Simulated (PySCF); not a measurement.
C6H6O, SMILES C1OCC(=C=C)C=1.

The structure is a stationary point at B3LYP-D3(BJ)/def2-SVP. The structure was generated by enumeration, and PubChem lists no compound with its InChIKey, so it may never have been made. One conformer was computed; it need not be the lowest.

Two levels are set side by side: PBE/def2-TZVP (PySCF) and M06-2X/def2-TZVP (PySCF). Same geometry, gas phase. Differences are taken from unrounded values.

| quantity | M06-2X |
|---|---|
| orbital gap (eV) | 7.30 |
| highest occupied level (eV) | -6.90 |
| lowest empty level (eV) | 0.40 |
| dipole moment (D) | 0.34 |
| mean polarisability (bohr³) | 78.3 |

**Question.** What does PBE give, and how far is it from M06-2X? (An estimate is asked for; the answer gives what the named calculation found.)

**Answer.** 
```json
[
 {"quantity": "orbital gap (eV)", "PBE": "3.43", "PBE minus M06-2X": "-3.87"},
 {"quantity": "highest occupied level (eV)", "PBE": "-4.75", "PBE minus M06-2X": "2.16"},
 {"quantity": "lowest empty level (eV)", "PBE": "-1.32", "PBE minus M06-2X": "-1.72"},
 {"quantity": "dipole moment (D)", "PBE": "0.08", "PBE minus M06-2X": "-0.26"},
 {"quantity": "mean polarisability (bohr³)", "PBE": "81.7", "PBE minus M06-2X": "3.4"}
]
```

Without exact exchange PBE keeps part of each electron's self-repulsion, which lifts occupied levels and narrows the gap. Loosely held outer electrons make PBE densities more polarisable. Differences between two approximate levels are no errors against the true value.

Rough cost on one machine, each run with all the roots and properties that it gave: M06-2X against PBE about 4 times.
